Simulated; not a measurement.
Coupled-cluster diagnostics for AlMe3 (C3H9Al).

Geometry of the singlet (PBE-D4/def2-SVP):

Cartesian coordinates in Å:
```
Al -0.001 0.007 0.006
C 1.742 -0.513 0.772
H 2.612 -0.041 0.270
H 1.883 -1.616 0.716
H 1.797 -0.259 1.853
C -1.672 -0.671 0.805
H -2.234 -1.293 0.072
H -2.356 0.164 1.075
H -1.519 -1.288 1.715
C -0.071 1.192 -1.571
H -1.100 1.444 -1.900
H 0.452 0.727 -2.436
H 0.465 2.148 -1.377
```

Correlated methods freeze 8 core orbitals.

(1) Estimate the CCSD(T) correlation energy, the shares of MP2 and (T), T1 and the reference's ⟨S²⟩ for: charge 0, singlet, own geometry in def2-TZVPP; and the rough time on 4 threads of Arm Neoverse V1 on a shared host.

Results:

(1) 
```csv
state,basis,correlation (eV),MP2 share (%),(T) share (%),T1,⟨S²⟩ (pure),wall time
"charge 0, singlet, own geometry",def2-TZVPP,-19.081,89.0,3.6,0.009,0.00 (0.00),7.2 min
```
Customary marks for T1 are 0.02 (closed shells), 0.045 (open shells) and about 0.05 (3d metals). T1 stays under 0.02 throughout.
